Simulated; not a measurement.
Computed order of ionisation of chlorine. At each step one electron was removed from each of the four highest sub-shells of the ion before, moves of one valence electron (up to charge 6) and the configuration listed by NIST were tried, and the lowest configuration was kept. Level of theory: Dirac Kohn-Sham, BLYP, spin-unpolarised, spherical densities, finite nucleus; Fermi nuclear charge, rms radius of each element as measured or else 0.836 A^(1/3) + 0.57 fm (a radial shooting solver on a logarithmic mesh with Libxc functionals). Sub-shells are occupied by j as written (lower j first in brackets).

\begin{tabular}{lrrrrrr}
species & lowest configuration found & NIST configuration & margin to the next tried (eV) & IE (eV) & NIST IE (eV) & kind \\ \hline
Cl & [Ne] 3s2 3p(1/2: 2, 3/2: 3) & same & - & 13.676 & 12.968 & exp. \\
Cl+ & [Ne] 3s2 3p(1/2: 2, 3/2: 2) & same & 0.145 & 25.229 & 23.814 & exp. \\
Cl2+ & [Ne] 3s2 3p(1/2: 2, 3/2: 1) & same & 0.165 & 38.088 & 39.8 & semi-emp. \\
Cl3+ & [Ne] 3s2 3p(1/2: 2, 3/2: 0) & same & 0.187 & 52.258 & 53.2 & semi-emp. \\
Cl4+ & [Ne] 3s2 3p(1/2: 1, 3/2: 0) & same & 14.084 & 67.206 & 67.7 & semi-emp. \\
Cl5+ & [Ne] 3s2 & same & 14.491 & 97.753 & 96.94 & semi-emp. \\
Cl6+ & [Ne] 3s1 & same & 14.855 & 114.68 & 114.20 & exp. \\
Cl7+ & [Ne] & same & 210.04 & 349.64 & 348.31 & exp. \\
Cl8+ & [He] 2s2 2p(1/2: 2, 3/2: 3) & same & 1.878 & 405.19 & 400.85 & exp. \\
Cl9+ & [He] 2s2 2p(1/2: 2, 3/2: 2) & same & 2.008 & 463.46 & 456.7 & semi-emp. \\
Cl10+ & [He] 2s2 2p(1/2: 2, 3/2: 1) & same & 2.146 & 524.30 & 530.0 & semi-emp. \\
Cl11+ & [He] 2s2 2p(1/2: 2, 3/2: 0) & same & 2.292 & 589.94 & 591.6 & semi-emp. \\
Cl12+ & [He] 2s2 2p(1/2: 1, 3/2: 0) & same & 40.319 & 655.47 & 656.3 & semi-emp. \\
Cl13+ & [He] 2s2 & same & 35.029 & 751.78 & 750.2 & semi-emp. \\
\end{tabular}

Reference values: NIST Atomic Spectra Database (exp. = measured, semi-emp. = semi-empirical, theory = theoretical value adopted there). Spin polarisation and multiplet splitting are left out, so open shells lie too high by an amount that depends on their filling.

Beside tabulated values, note that spin-unpolarised runs miss the spin-polarisation part of the exchange energy of open shells.

Time and hardware: 15 timed runs behind this took 0.04 to 5.8 s of wall time each (median 0.06 s), on one thread (processor not recorded).
